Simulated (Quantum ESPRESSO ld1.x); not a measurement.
All-electron atom: Pa67+ in [Ar] 3d6 (the NIST ground configuration). All-electron calculation, Dirac Kohn-Sham, revPBE, spin-unpolarised, spherical densities, point nucleus; open shells fill j = l - 1/2 first. Program: ld1.x of Quantum ESPRESSO 7.5. Some entries of the table are withheld. Estimate them.

| orbital | occ. | eigenvalue (eV) | <r^2> (bohr^2) |
|---|---|---|---|
| 1s1/2 | 2 | -117689 | 0.0002694 |
| 2s1/2 | 2 | -25747.6 | 0.003943 |
| 2p1/2 | 2 | -25020.2 | 0.002723 |
| 2p3/2 | 4 | -21359.0 | 0.003863 |
| 3s1/2 | 2 | -9626.68 | 0.02393 |
| 3p1/2 | 2 | (1) | 0.02134 |
| 3p3/2 | 4 | (2) | 0.02646 |
| 3d3/2 | 4 | (3) | 0.01945 |
| 3d5/2 | 2 | (4) | 0.02078 |

Answer. 
(1) 3p1/2 eigenvalue (eV): -9325.11
(2) 3p3/2 eigenvalue (eV): -8407.06
(3) 3d3/2 eigenvalue (eV): -7974.98
(4) 3d5/2 eigenvalue (eV): -7780.33

Time and hardware: the run behind this took 1.5 s on one thread (processor not recorded).
